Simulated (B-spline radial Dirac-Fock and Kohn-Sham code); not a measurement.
# Compton profile of Lr⁵⁶⁺

System: the Lr⁵⁶⁺ ion, [Kr] 4d10 4f1.

Level of theory: the impulse approximation on Dirac-Fock densities; a B-spline atomic structure program. pz is in atomic units of momentum; subshell profiles are per electron, for a selection of subshells; open shells are spread over both j values by their weights.

```csv
pz,J total,J 3s1/2,J 3d5/2,J 4p1/2,J 4f7/2
0,1.625,0.0485,0.0216,0.0546,0.0333
0.65,1.622,0.0483,0.0216,0.0546,0.0333
0.95,1.617,0.0480,0.0216,0.0545,0.0333
1.4,1.608,0.0474,0.0216,0.0545,0.0333
2,1.590,0.0463,0.0216,0.0542,0.0333
2.9,1.549,0.0440,0.0216,0.0531,0.0333
4.2,1.461,0.0396,0.0216,0.0491,0.0332
6.2,1.263,0.0313,0.0215,0.0373,0.0328
9,0.9353,0.0196,0.0211,0.0178,0.0297
13,0.5881,0.00843,0.0191,0.00555,0.0197
19,0.3462,0.00387,0.0134,0.00447,0.00667
28,0.1739,0.00339,0.00545,0.00130,0.000936
40,0.07594,0.00128,0.00126,0.000282,7.60e-05
58,0.02815,0.000174,0.000147,0.000231,3.20e-06
85,0.01001,0.000112,9.77e-06,8.60e-05,< 1e-6
120,0.003943,7.40e-05,< 1e-6,2.30e-05,< 1e-6
```

J(0) = 1.625. The 4d5/2 subshell gives the largest part, 17 %.

Mean momentum ⟨p⟩ by subshell (a.u.): 1s1/2 142, 2s1/2 50.0, 2p1/2 64.2, 2p3/2 47.3, 3s1/2 24.4, 3p1/2 28.9, 3p3/2 24.0, 3d3/2 28.6, 3d5/2 27.3, 4s1/2 14.2, 4p1/2 16.0, 4p3/2 14.1, 4d3/2 16.0, 4d5/2 15.5, 4f5/2 17.4, 4f7/2 17.1.

Values without a named source are computed, but for edge energies of neutral atoms, which are taken from tables.
